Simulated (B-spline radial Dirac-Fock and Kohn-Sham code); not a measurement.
**Bh⁷⁺: non-radiative channels of the 3s vacancy**

System: the Bh⁷⁺ ion, configuration [Rn] 5f14 (predicted ground configuration).

Method: independent-particle rates on relativistic LDA orbitals of the hole state (multipoles up to L = 3, Coulomb Auger matrix elements, transition energies from Dirac-Fock). Computed with an atomic code on a B-spline grid. Kinetic energies are configuration averages from the vacuum level; the two-hole energies are estimated from single-hole states.

```csv
transition,kinetic energy (eV),width (meV),share (%)
M1-M3N2,6.23,1010,4.8
M1-M2O4,123.8,262,1.3
M1-M2O5,146.9,318,1.5
M1-M4N1,511.1,579,2.8
M1-M3N3,578.8,396,1.9
M1-M5N1,868.6,757,3.6
M1-M3N5,1028.5,610,2.9
M1-M4N3,1310.8,297,1.4
M1-M3N6,1493.5,4160,19.9
M1-M3N7,1522.4,4800,23.0
M1-M4N4,1666.4,175,0.8
M1-M5N3,1668.6,297,1.4
M1-M3O1,1714.1,225,1.1
M1-M4N5,1761.3,183,0.9
M1-M3O2,1814.8,252,1.2
M1-M5N4,2021.3,221,1.1
M1-M5N5,2120.3,280,1.3
M1-M4N6,2230.7,210,1.0
M1-M4N7,2255.7,218,1.0
M1-M3O6,2318.7,504,2.4
M1-M3O7,2323.3,569,2.7
M1-M5N6,2584.6,285,1.4
M1-M5N7,2614.8,384,1.8
M1-N1N5,5029.4,223,1.1
```

Coster-Kronig rates are the weakest part of this model and often come out 1.5 to 2.5 times too large. The listed channels hold 83 % of the non-radiative rate. Summed by principal shells, of 20.9 eV in all: MMN 72.7 %, MMO 15.4 %, MNN 6.7 %, MNO 2.5 %, MMP 2.1 %, MNP 0.3 %.
